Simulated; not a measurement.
Species: Cu3+. Configuration: [Ar] 3d6 4f2 (not the ground configuration). Calculated with a radial shooting solver on a logarithmic mesh with Libxc functionals: non-relativistic Kohn-Sham, BP86, spin-polarised, spherical densities, point nucleus; open shells are filled with parallel spins first.

Unscreened Slater integrals over Kohn-Sham orbitals (hartree). They are taken over the spin-up orbitals.

\begin{tabular}{lr}
integral & value \\ \hline
F0(4f,4f) & 0.24475 \\
F2(4f,4f) & 0.13335 \\
F4(4f,4f) & 0.088197 \\
F6(4f,4f) & 0.064965 \\
F0(4f,3d) & 0.30987 \\
F2(4f,3d) & 0.031974 \\
F4(4f,3d) & 0.0098131 \\
G1(4f,3d) & 0.010991 \\
G3(4f,3d) & 0.0062465 \\
G5(4f,3d) & 0.0042638 \\
F0(4f,3p) & 0.31015 \\
F2(4f,3p) & 0.028515 \\
G2(4f,3p) & 0.0050876 \\
G4(4f,3p) & 0.0032769 \\
F0(4f,3s) & 0.31022 \\
G3(4f,3s) & 0.0033486 \\
F0(3d,3d) & 1.2097 \\
F2(3d,3d) & 0.58022 \\
F4(3d,3d) & 0.36522 \\
F0(3d,3p) & 1.2293 \\
F2(3d,3p) & 0.59338 \\
G1(3d,3p) & 0.72205 \\
G3(3d,3p) & 0.44680 \\
F0(3d,3s) & 1.2420 \\
G2(3d,3s) & 0.55069 \\
F0(3p,3p) & 1.2604 \\
F2(3p,3p) & 0.63403 \\
F0(3p,3s) & 1.2728 \\
G1(3p,3s) & 0.84381 \\
F0(3s,3s) & 1.2867 \\
\end{tabular}

Derived for the open shells (J is the average intra-shell exchange parameter used in DFT+U). 3d: Racah B = F2/49 - 5 F4/441 = 0.007700 hartree, C = 35 F4/441 = 0.02899 hartree, C/B = 3.76, F4/F2 = 0.629, J = (F2 + F4)/14 = 0.06753 hartree. 4f: F4/F2 = 0.661, F6/F2 = 0.487, J = (286 F2 + 195 F4 + 250 F6)/6435 = 0.01112 hartree.

Timing: the run behind this took 0.1 s of wall time on one thread (processor not recorded).
